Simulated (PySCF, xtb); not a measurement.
(methylsilylamino)silylmethane (C2H11NSi2), SMILES C[SiH2]N[SiH2]C. Other conformers were not sampled.

Harmonic wavenumbers (cm⁻¹) from GFN2-xTB (xtb 6.7.1) at its own minimum, in rising order: 29, 53, 102, 125, 131, 178, 196, 227, 469, 485, 552, 616, 674, 678, 731, 750, 772, 791, 812, 819, 826, 833, 869, 983, 1194, 1375, 1375, 1493, 1493, 1499, 1500, 2183, 2200, 2216, 2229, 3035, 3035, 3037, 3037, 3053, 3054, 3473.

Q: What does PBE-D3(BJ)/def2-SVP run with PySCF give at its own minimum? (An estimate is asked for; the answer gives what the named calculation found.)

A: 22, 29, 147, 167, 192, 201, 241, 350, 455, 477, 579, 653, 662, 681, 723, 731, 806, 859, 868, 875, 891, 900, 922, 926, 1148, 1212, 1214, 1379, 1381, 1382, 1384, 2138, 2142, 2158, 2167, 2969, 2969, 3069, 3069, 3072, 3072, 3500. Paired by order, the mean absolute difference is 54 cm⁻¹ and the zero-point energies are 76.0 and 75.5 kcal/mol.
